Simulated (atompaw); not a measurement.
germanium (Ge): PAW (atompaw) pseudisation with PBE, scalar-relativistic reference atom.

Ge, PAW, made with atompaw 4.2.0.5 (PBE, scalar-relativistic). Core [Ar], reference 3d10 4s2 4p0 (charge +2). Waves: 4s (bound): rc 1.60 bohr; 4s channel at -1.75 Ry: rc 1.35 bohr; 4p (bound, empty): rc 1.60 bohr; 4p channel at -0.8 Ry: rc 1.60 bohr; 3d (bound): rc 1.60 bohr; 3d channel at -2.6 Ry: rc 0.75 bohr. Local part: bessel scheme, radius 1.05 bohr. Core correction: smooth core density matched at 1.10 bohr. Augmentation charge: besselshape compensation charge, radius 1.50 bohr; PAW radius 1.60 bohr; waves and projectors: custom rrkj gramschmidtortho.

All-electron outer shells of the reference configuration (PBE, scalar-relativistic, ld1.x):

```
shell  level (eV)  outermost node (bohr)  outermost maximum (bohr)
   3p     -135.57                   0.23                      0.54
   3d      -49.19                      –                      0.50
   4s      -29.25                   0.77                      1.66
   4p      -19.81                   0.81                      1.98
```

Does this generation succeed?

No. atompaw 4.2.0.5 stopped with "atompaw: The overlap operator has at least one negative eigenvalue!": the overlap operator built from these waves and projectors is not positive definite.

Timing: the atompaw run behind this lasted 4.4 s of wall time on one thread (processor not recorded).
